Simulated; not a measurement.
Ligand exchange: Se(CH3)2 + SiH3(GeH3) → Se(CH3)(SiH3) + GeH3(CH3)

Species: Se(CH3)2, singlet; SiH3(GeH3), singlet; Se(CH3)(SiH3), singlet; GeH3(CH3) (methyl germane), singlet. The partners trade CH3 for SiH3: Se–CH3 and Ge–SiH3 bonds give way to Se–SiH3 and Ge–CH3.

Shapes, held fixed at every level: PBE0-D4/def2-TZVP. Programs: an electronic-structure code. The zero-point and thermal change to 298 K, harmonic and unscaled (PBE0-D4/def2-TZVP), is +0.5 kJ/mol.

```csv
level,kind,ΔH(298 K) (kJ/mol),less CCSD(T)/def2-TZVPP,core time (sum over the molecules)
HF/def2-SVP,Hartree–Fock,-75.6,-7.3,–
SPW92/def2-TZVPP,LDA,-60.9,+7.4,10 s
r2SCAN-D4/def2-TZVPP,meta-GGA,-68.0,+0.3,39 s
PBE0-D4/def2-TZVPP,global hybrid,-65.4,+2.9,25 s
r2SCAN0-D4/def2-TZVPP,global hybrid,-70.3,-2.0,40 s
B2PLYP/def2-TZVPP,double hybrid,-68.8,-0.5,45 s
CCSD(T)/def2-TZVPP,coupled cluster or CI,-68.3,0.0,8.2 min
```

The highest level, CCSD(T)/def2-TZVPP, gives ΔH(298 K) = -68.3 kJ/mol; the levels span -75.6 to -60.9. The column of differences is taken from that level and isn't an error. No measured value is set beside it here. Relativity is left out for Ge, Se unless named. Correlated rows may include outer-core shells of Ge, Se, which these sets cover unevenly. Core time is wall time times threads, on shared x86 and Arm servers, and rough.

Run times: 32 timed runs behind this (inputs of 8 to 9 atoms) needed 0.45 s to 4 min of wall time each (median 4.2 s), on 2 threads (processor not recorded). For example: PBE0-D4/def2-TZVPP single point (4 runs), 0.8 to 7 s each; PBE0-D4/def2-TZVP vibrational analysis (4 runs), 26 s to 4 min each. This isn't a like-for-like benchmark. The program was a development build.
